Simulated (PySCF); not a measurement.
F3Y, charge +1, doublet, at a GFN2-xTB geometry (such geometries of metal compounds can be far from the true shape) (the multiplicity is a formal guess) (core potentials on Y).

PySCF was given this input:
```python
from pyscf import gto, scf, dft

mol = gto.Mole()
mol.atom = '''
    Y     0.088074   -0.186153   -0.443591
    F    -1.566649   -0.606850    0.722451
    F    -0.122331    1.824692   -0.011179
    F     1.307327   -0.411179    1.210957
'''
mol.basis = 'def2-sv(p)'
mol.ecp = {'Y': 'def2-sv(p)'}
mol.charge = 1
mol.spin = 1
mol.verbose = 4
mol.build()

mf = dft.UKS(mol)
mf.xc = 'r2scan'
mf.kernel()
```

Q: What is the computed <S^2> (R2SCAN/def2-SV(P) run with PySCF)?

A: 0.760

Q: What is the computed nuclear repulsion energy (R2SCAN/def2-SV(P))?

A: 120.0268 Eh

Q: What is the computed total energy (R2SCAN/def2-SV(P))?

A: -337.300572 Ha

These values belong to the state on which the SCF converged, which isn't shown to be the lowest.
